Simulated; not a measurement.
Problem. Pu V, configuration [Rn] 5f3 7s1 (not the ground configuration). Method: Dirac Kohn-Sham, PBEsol, spin-unpolarised, spherical densities, finite nucleus; open shells fill j = l - 1/2 first; Fermi nuclear charge, rms radius 5.8948 fm; computed with a radial shooting solver on a logarithmic mesh with Libxc functionals. Some entries of the table are withheld. Estimate them.

orbital  occ.  eigenvalue (eV)  <r> (bohr)
1s1/2       2        -121881.5     0.01323
2s1/2       2        -22993.06     0.05471
2p1/2       2        -22218.39     0.04414
2p3/2       4        -17959.98     0.05464
3s1/2       2        -5882.763      0.1426
3p1/2       2        -5523.693      0.1337
3p3/2       4        -4537.083      0.1525
3d3/2       4        -3961.857      0.1313
3d5/2       6        -3763.975      0.1369
4s1/2       2        -1554.812      0.3092
4p1/2       2        -1390.758      0.3070
4p3/2       4        -1130.565      0.3441
4d3/2       4        -867.7103      0.3398
4d5/2       6        -820.1556      0.3508
4f5/2       6        -474.3078      0.3378
4f7/2       8        -461.6762      0.3432
5s1/2       2              (1)      0.6393
5p1/2       2        -322.0921         (2)
5p3/2       4        -258.4098         (3)
5d3/2       4        -162.2060      0.8208
5d5/2       6        -152.6022      0.8475
6s1/2       2         -94.6782       1.364
6p1/2       2         -74.4228       1.492
6p3/2       4         -62.2953       1.682
5f5/2       3         -49.7939       1.177
5f7/2       0         -48.4689       1.199
7s1/2       1              (4)       2.876

Solution. 
(1) 5s1/2 eigenvalue (eV): -387.2033
(2) 5p1/2 <r> (bohr): 0.6626
(3) 5p3/2 <r> (bohr): 0.7409
(4) 7s1/2 eigenvalue (eV): -33.4362

Run time: the run behind this took 0.17 s (wall time) on one thread (processor not recorded).
